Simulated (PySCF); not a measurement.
## NMR parameters of Ga(py)Et3

Ga(py)Et3, C11H20GaN, point group C1.

Bonds: Ga1-N2, Ga1-C13, Ga1-C20, Ga1-C27, N2-C3, N2-C7, C3-C4, C4-C5, C5-C6, C6-C7, C13-C14, C20-C21, C27-C28. C3 carries H8; C4 carries H9; C5 carries H10; C6 carries H11; C7 carries H12; C13 carries H15, H16; C14 carries H17, H18, H19; C20 carries H22, H23; C21 carries H24, H25, H26; C27 carries H29, H30; C28 carries H31, H32, H33.

GIAO calculations in PySCF 2.14.0 with density-fitted response routines on the PBE0-D3(BJ)/def2-SVP structure: isolated species, non-relativistic, equivalent atoms averaged; basis pcSseg-1 (pcSseg-2 on Ga).

(1) Give the isotropic shieldings (ppm) with B3LYP, PBE, PBE0.

(2) And the chemical shifts, against references computed in the same way?

(3) Which part of the shielding of Ga1 depends on the functional?

Answers

(1) 
| atoms | environment | B3LYP | PBE | PBE0 |
| --- | --- | --- | --- | --- |
| Ga1 | Ga bonded to 3 C, N | 1321 | 1278 | 1350 |
| N2 | nitrogen bonded to 2 C, Ga | -50.9 | -45.1 | -42.9 |
| C3/C7 | carbon bonded to C, N, H | 23.9 | 28.7 | 29.5 |
| C5 | carbon bonded to 2 C, H | 34.4 | 39.7 | 39.8 |
| C4/C6 | carbon bonded to 2 C, H | 48.9 | 51.7 | 54.5 |
| C14/C21/C28 | carbon bonded to C, 3 H | 166.5 | 167.5 | 172.4 |
| C13/C20/C27 | carbon bonded to C, Ga, 2 H | 175.4 | 175.0 | 182.3 |
| H8/H12 | hydrogen on a carbon bonded to C, N | 22.82 | 22.67 | 22.60 |
| H10 | hydrogen on a carbon bonded to 2 C | 23.59 | 23.48 | 23.34 |
| H9/H11 | hydrogen on a carbon bonded to 2 C | 24.00 | 23.82 | 23.75 |
| H17/H18/H19/H24/H25/H26/H31/H32/H33 | hydrogen on a carbon bonded to C | 30.35 | 30.14 | 30.27 |
| H15/H16/H22/H23/H29/H30 | hydrogen on a carbon bonded to C, Ga | 31.07 | 30.75 | 30.99 |
| HOMO–LUMO gap (eV) | – | 3.84 | 2.21 | 4.24 |

(2) 
```
                              atoms  nucleus, reference  B3LYP    PBE   PBE0
                                Ga1  ⁷¹Ga, [Ga(H2O)6]3+    478    469    467
                                 N2            ¹⁵N, NH3  314.5  310.2  308.6
                              C3/C7            ¹³C, TMS  155.4  151.4  154.9
                                 C5            ¹³C, TMS  144.8  140.3  144.6
                              C4/C6            ¹³C, TMS  130.3  128.4  129.9
                        C14/C21/C28            ¹³C, TMS   12.7   12.5   12.0
                        C13/C20/C27            ¹³C, TMS    3.8    5.0    2.1
                             H8/H12             ¹H, TMS   8.56   8.53   8.67
                                H10             ¹H, TMS   7.79   7.72   7.93
                             H9/H11             ¹H, TMS   7.39   7.38   7.52
H17/H18/H19/H24/H25/H26/H31/H32/H33             ¹H, TMS   1.03   1.06   1.00
            H15/H16/H22/H23/H29/H30             ¹H, TMS   0.31   0.45   0.28
```

(3) Diamagnetic: B3LYP 2647, PBE 2648, PBE0 2647 ppm; paramagnetic: B3LYP -1326, PBE -1370, PBE0 -1297 ppm. The diamagnetic part, set mainly by inner electrons, hardly moves; the paramagnetic part goes with low-lying magnetically allowed excitations and carries the spread.

Relativistic effects, spin–orbit coupling among them, are left out; they matter for Ga and for the light atoms bonded to it. Experimental scales use liquid or dissolved standards, which lie at an offset from isolated NH3 (liquid NH3: subtract about 20 ppm). Unscaled 15N shifts of sp2 nitrogen come out 20 to 40 ppm too high even then.

Wall times with 33 atoms in the input: B3LYP/pcSseg-1 Ga:pcSseg-2 NMR shielding, 75 s; PBE/pcSseg-1 Ga:pcSseg-2 NMR shielding, 89 s; PBE0/pcSseg-1 Ga:pcSseg-2 NMR shielding, 1.9 min. They ran on 2 threads of Intel Xeon 6975P-C. The times give a sense of scale, and aren't a controlled comparison. The hosts were shared with other jobs.
